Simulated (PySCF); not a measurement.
**Ionisation energy of Cf⁵⁹⁺ by level of theory**

Cf⁵⁹⁺ [Kr] 4d3 (4F) → Cf⁶⁰⁺ [Kr] 4d2 (3F), as a difference of total energies. Computed with PySCF 2.14 in an even-tempered Gaussian basis (18 s from 8.9 bohr⁻², ratio 2.5; 14 p from 12 bohr⁻², ratio 2.5; 8 d from 12 bohr⁻², ratio 2.5; 4 f from 49 bohr⁻², ratio 2.7; 3 g from 73 bohr⁻², ratio 2.7), with the spin-free X2C one-electron Hamiltonian (Gaussian nucleus). The calculations carry no spin-orbit coupling.

| method | ionisation energy (eV) |
| --- | --- |
| UHF | 3788.5 |
| TPSSh | 3789.7 |
| revPBE | 3790.1 |

Spin-orbit coupling is strong in these open shells (close to jj coupling). The scalar numbers leave it out and a first-order estimate fails, so it can dominate the gap to the real levels.

Breit and QED terms and the two-electron picture change are absent.

For comparison: 3828 ± 7 eV (theoretical estimate listed by NIST; NIST Atomic Spectra Database, ionization energies).
